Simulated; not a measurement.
Reactions of C₂H₆SiTe, SMILES `C=C[Te][SiH3]`.

Isolated molecules relaxed with PBE0-D4/def2-TZVP; ΔE leaves out vibrations. CCSD(T)/CBS adds triple-zeta CCSD(T) − MP2 to the extrapolated MP2 energy (def2 sets, frozen cores). This one scheme is used for every species. DFT in def2-TZVPP. def2 core potentials past Kr. For Ge, In, Se, Sn, Te outer-core shells are correlated without core-valence functions, which leaves a few kJ/mol of doubt a bond. Scalar relativity is left out up to krypton. One conformer a species, not always the lowest.

| reaction | HF/CBS(def2) (kcal/mol) | ωB97M-V (kcal/mol) | r2SCAN-D4 (kcal/mol) |
| --- | --- | --- | --- |
| `C=C[Te][SiH3]` + `[NH2][InH2]` → `C=C[NH][InH2]` + `[SiH3][TeH]` | -2.8 | -1.0 | -1.9 |
| `C=C[Te][SiH3]` + `CB1C[Se]1` → `C=C[Te][SiH2]C` + `B1C[Se]1` | 3.2 | 1.9 | 2.4 |
| `C=C[Te][SiH3]` + `CCC` → `CC[Te][SiH3]` + `C=CC` | -2.1 | -1.9 | -1.9 |
| `C=C[Te][SiH3]` + `C[SiH2][SiH]1B[SiH2]1` → `C=C[Te][SiH2]C` + `[SiH3][SiH]1B[SiH2]1` | -1.6 | -1.6 | -1.5 |
| `C=C[Te][SiH3]` + `N=CC(N)=O` → `N=C[Te][SiH3]` + `C=CC(N)=O` | 2.0 | 0.4 | -2.7 |
| `C=C[Te][SiH3]` + `[CH3][SnH]([F])[CH2]Cl` → `[SiH3][Te]CCl` + `C=[CH][SnH]([CH3])[F]` | 1.7 | 2.2 | 2.9 |
| `C=C[Te][SiH3]` + `C=C[CH2][GeH2][F]` → `C=C[Te]C=C` + `[F][GeH2][CH2][SiH3]` | 15.5 | 12.8 | 12.2 |
| `C=C[Te][SiH3]` + `CCF` → `[SiH3][TeH]` + `C=CCCF` | -3.3 | -1.5 | -0.4 |
| `C=C[Te][SiH3]` + `CN[SiH3]` → `C=CN(C)[SiH3]` + `[SiH3][TeH]` | -3.9 | -4.6 | -5.4 |
| `C=C[Te][SiH3]` + `O=CN[SiH3]` → `O=C[Te][SiH3]` + `C=CN[SiH3]` | 16.6 | 13.8 | 10.3 |

(1) Give the CCSD(T)/CBS values in the same order. (Best estimate.)

Largest T1 diagnostic: 0.016, for `O=C[Te][SiH3]`.

Results:

(1) The program gave: 0.9, 1.4, -2.1, -1.8, 0.1, 1.9, 12.3, 0.2, -2.4, 13.7 kcal/mol.

Wall times of runs on species here (6 to 14 atoms): PBE0-D4/def2-TZVPP single point (28 runs), 1.2 to 7.5 s each on 2 to 4 threads, plus one NVIDIA H100 GPU for one of the runs; PBE0-D4/def2-TZVP vibrational analysis (23 runs), 30 s to 5.2 min each on 2 to 4 threads, plus one NVIDIA H100 GPU for 2 of the runs. They ran on various AMD EPYC, Arm Neoverse and Intel Xeon processors (where recorded). Some hosts and some GPUs were shared, so the times are rough. The program was a development build.
